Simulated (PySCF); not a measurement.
C₄H₇ (SMILES [CH]=C(C)C), doublet, at a GFN2-xTB geometry; BLYP/3-21G (PySCF).

This input is right and runs as meant.

The PySCF input:
```python
from pyscf import gto, scf, dft

mol = gto.Mole()
mol.atom = '''
    C    -0.583258    1.373173    0.146111
    C    -0.059427    0.196428    0.020727
    C     1.426492   -0.044548   -0.014924
    C    -0.885523   -1.076578   -0.104837
    H    -1.544923    1.825355    0.199792
    H     1.971176    0.890456    0.077750
    H     1.716692   -0.705331    0.801046
    H     1.704003   -0.524102   -0.952833
    H    -1.948959   -0.856828   -0.074436
    H    -0.650208   -1.569295   -1.046637
    H    -0.637479   -1.751104    0.712854
'''
mol.basis = '3-21g'
mol.charge = 0
mol.spin = 1
mol.verbose = 3
mol.build()

mf = dft.UKS(mol)
mf.xc = 'blyp'
mf.kernel()
```

It converges to -155.58478 Eh.

Edit:
```diff
 mol.charge = 0
-mol.spin = 1
+mol.spin = 3
 mol.build()
```

Q: What happens when this is run?

A: The spin was typed as 3, another state of the same parity. The run ends without an error, but with the wrong result: -155.40436 Eh against -155.58478 Eh for the correct input (113.2 kcal/mol). Signs: electrons (alpha, beta) 17, 14 in place of 16, 15; <S^2> 3.75 in place of 0.76.

Edit:
```diff
 mol.atom = '''
-    C    -0.583258    1.373173    0.146111
-    C    -0.059427    0.196428    0.020727
-    C     1.426492   -0.044548   -0.014924
-    C    -0.885523   -1.076578   -0.104837
-    H    -1.544923    1.825355    0.199792
-    H     1.971176    0.890456    0.077750
-    H     1.716692   -0.705331    0.801046
-    H     1.704003   -0.524102   -0.952833
-    H    -1.948959   -0.856828   -0.074436
-    H    -0.650208   -1.569295   -1.046637
-    H    -0.637479   -1.751104    0.712854
+C    -1.10219877    2.59492080    0.27610892
+C    -0.11230085    0.37119573    0.03916835
+C     2.69567890   -0.08418384   -0.02820140
+C    -1.67339646   -2.03443804   -0.19811309
+H    -2.91948147    3.44942048    0.37755256
+H     3.72498248    1.68271768    0.14692683
+H     3.24407776   -1.33288293    1.51375842
+H     3.22009917   -0.99040900   -1.80059251
+H    -3.68299919   -1.61917001   -0.14066416
+H    -1.22871552   -2.96553708   -1.97785694
+H    -1.20466019   -3.30910682    1.34709905
 '''
```

Q: What happens when this is run?

A: Coordinates in bohr were typed where the program reads ångström. The run doesn't converge: `SCF not converged.`.

Edit:
```diff
 mf = dft.UKS(mol)
-mf.xc = 'blyp'
+mf.functional = 'blyp'
 mf.kernel()
```

Q: What happens when this is run?

A: The functional was set on a name that is no attribute, so the default LDA ran. The run ends without an error, but with the wrong result: -154.18942 Eh against -155.58478 Eh for the correct input (875.6 kcal/mol). Signs: functional in use LDA,VWN in place of blyp.
